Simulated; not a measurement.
Values are calculated unless marked as measured or tabulated.
All-electron atom: He II in 1s1 (the NIST ground configuration).

Level of theory: non-relativistic Kohn-Sham, BP86, spin-polarised, spherical densities, point nucleus; open shells are filled with parallel spins first (a radial shooting solver on a logarithmic mesh with Libxc functionals).

Energy parts (eV):
part                    energy
total                  -54.225
kinetic                 54.107
electron-nucleus      -108.519
Hartree                 16.868
exchange-correlation   -16.682

Orbitals (lengths in bohr, moments of r in powers of bohr; <r^-3> diverges for s and p1/2):
[
 {"orbital": "1s up", "occ.": "1", "eigenvalue (eV)": "-42.0064", "<r^-3>": "-", "<1/r>": "1.994", "<r^2>": "0.7733", "<r^4>": "1.540"}
]

The highest occupied level is 1s up at -42.006 eV. Virial ratio -V/T = 2.00218. The electron density at the nucleus is 2.586 e/bohr^3. The density falls to 0.001 e/bohr^3 at r = 1.98 bohr. The spin density at the nucleus is 2.586 e/bohr^3 (1s 2.586), a Fermi contact field of 136 T. Summed over all electrons, <r^2> = 0.7733 bohr^2, which gives a Langevin (diamagnetic) susceptibility term of -0.612 x 10^-6 cm^3/mol.

Timing: the calculation behind this took 0.04 s of wall time on one thread (processor not recorded).
